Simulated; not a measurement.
Family: sandwiches with metal-metal bonds or inorganic rings. Gas-phase values, no solvent. Each species was relaxed from one start; no search for lower structures was made at this level. Multiplicities of some members were assumed. In the def2 sets, heavy atoms carry core potentials. All members: neutral, multiplicity 1. Level: B3LYP-D3(BJ)/def2-SVPD // PBE-D3(BJ)/def2-SVP, beside PBE-D3(BJ)/def2-SVPD // PBE-D3(BJ)/def2-SVP at the same geometries. B3LYP has the VWN-RPA correlation part, as in Gaussian.  The removal energy is E(N − 1 electrons) − E(N electrons) at the parent's geometry.

```csv
species,"vertical ionisation energy (Delta-SCF), PBE (eV)","vertical ionisation energy (Delta-SCF), B3LYP-D3(BJ) (eV)"
dilithium stannole Li2[C4H4Sn],6.58,6.56
dilithium silole Li2[C4H4Si],7.07,7.13
diberyllocene Be2Cp2,7.12,withheld
Cd2Cp2,7.37,7.58
Mg2Cp2,7.48,7.64
Fe(P5)2,7.58,7.72
Zn2Cp2,7.74,7.96
```

### Question
Fit y = a + b·x, y being the vertical ionisation energy (Delta-SCF) at the first level, to the 6 complete rows by least squares, with x = the PBE value in eV. Give a, b and the rms residual, and predict the withheld value.

### Answer
Means of the 6 rows: x̄ = 7.3033, ȳ = 7.4317 eV. Σ(x − x̄)² = 0.88053 and Σ(x − x̄)(y − ȳ) = 1.0581, so b = 1.202 and a = ȳ − b·x̄ = -1.347 eV. The rms residual is 0.034 eV. At x = 7.12 the line gives 7.21 eV. The run for diberyllocene Be2Cp2 gave 7.21 eV, so the line is off by 0.00 eV, within twice the rms residual.

Codes: unnamed code.
